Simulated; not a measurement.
Values are calculated unless marked as measured or tabulated.
Ts, configuration [Rn] 5f14 6d9.5 7s2 7p5.5 (fractional occupations, a model configuration). Code: a radial shooting solver on a logarithmic mesh with Libxc functionals. Model: scalar-relativistic Kohn-Sham, PBE, spin-polarised, spherical densities, finite nucleus; open shells are filled with parallel spins first (spin-orbit coupling, left out, can overturn this in heavy ions); Fermi nuclear charge, rms radius 6.13 fm (estimated from 0.836 A^(1/3) + 0.57 fm).

Unscreened Slater integrals over Kohn-Sham orbitals (hartree). They are taken over the spin-up orbitals.

integral      value
F0(7p,7p)   0.32488
F2(7p,7p)   0.17574
F0(7p,7s)   0.37744
G1(7p,7s)   0.17774
F0(7p,6d)   0.39909
F2(7p,6d)   0.13549
G1(7p,6d)  0.052569
G3(7p,6d)  0.044045
F0(7s,7s)   0.48621
F0(7s,6d)   0.54852
G2(7s,6d)   0.17950
F0(6d,6d)   0.67268
F2(6d,6d)   0.36328
F4(6d,6d)   0.24723

Derived for the open shells (J is the average intra-shell exchange parameter used in DFT+U). 6d: Racah B = F2/49 - 5 F4/441 = 0.004611 hartree, C = 35 F4/441 = 0.01962 hartree, C/B = 4.26, F4/F2 = 0.681, J = (F2 + F4)/14 = 0.04361 hartree. 7p: J = F2/5 = 0.03515 hartree.

The run behind this took 0.36 s (wall time) on one thread (processor not recorded).
